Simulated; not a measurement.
Gas-phase electronic energies from the program, PBE0-D4/def2-TZVP geometries. CBS: MP2 limit from def2 TZ/QZ plus the TZ coupled-cluster correction, frozen cores. DFT in def2-TZVPP. B3LYP here is the variant with VWN-RPA as its local correlation; programs differ in this. def2 core potentials past Kr. For Sb outer-core shells are correlated without core-valence functions, which leaves a few kJ/mol of doubt a bond. Each species was taken in one conformer, which may not be the lowest.

Reaction (cleavage of the Si–Sb bond): `[OH][SbH][SiH3]` + `C=N[SiH2]N` → `C=N[SiH2]N[SiH3]` + `[OH][SbH2]`

```json
{"level": "BLYP", "ΔE (kcal/mol)": "-4.1"}
{"level": "r2SCAN", "ΔE (kcal/mol)": "-4.8"}
{"level": "B3LYP", "ΔE (kcal/mol)": "-5.2"}
{"level": "RPA@PBE/def2-TZVPP", "ΔE (kcal/mol)": "-8.0"}
{"level": "MP2/def2-SVP", "ΔE (kcal/mol)": "-7.4"}
{"level": "HF/def2-TZVPP", "ΔE (kcal/mol)": "-9.3"}
{"level": "SCS-MP2/def2-TZVPP", "ΔE (kcal/mol)": "-8.0"}
{"level": "MP2/def2-QZVPP", "ΔE (kcal/mol)": "-6.3"}
```

What does CCSD(T)/CBS give? (Best estimate.)

Computed: -5.6 kcal/mol. The listed levels differ from it by 1.5, 0.8, 0.4, -2.4, -1.8, -3.7, -2.4, -0.7 kcal/mol.

Largest T1 diagnostic among the species: 0.014.

From BLYP to BHLYP (50 % exact exchange), in def2-TZVPP and without D4, ΔE moves by −3.0 kcal/mol. In def2-TZVPP, CCSD(T) changes the Hartree–Fock value by +2.3 kcal/mol (the triples alone add +0.4 kcal/mol) and MP2 changes it by +2.3 kcal/mol. Leaving LDA and LC-ωPBE aside and taking each functional with its dispersion term where it has one, the values, not all of them listed here, spread over 4.9 kcal/mol, from CAM-B3LYP-D4 to PBE-D4. LDA lies −1.2 kcal/mol from PBE without D4.

CCSD(T)/CBS has its own doubt, a few kJ/mol and more with outer-core shells, so smaller differences from it don't rank the levels.

Wall times of runs on species here (5 to 13 atoms): PBE0-D4/def2-TZVPP single point (4 runs), 1.1 to 4.4 s each; PBE-D4/def2-TZVPP single point (4 runs), 1.2 to 3.3 s each; CCSD(T)/def2-SVP single point (4 runs), 0.9 to 6 s each; B3LYP-D4/def2-TZVPP single point (4 runs), 1.4 to 7 s each; PBE0-D4/def2-TZVP relaxation (4 runs), 8.5 to 82 s each; PBE0-D4/def2-TZVP vibrational analysis (4 runs), 27 s to 3.5 min each. They ran on 2 to 4 threads of various Arm Neoverse and Intel Xeon processors. The hosts were shared, so the times are rough. The program was a development build.
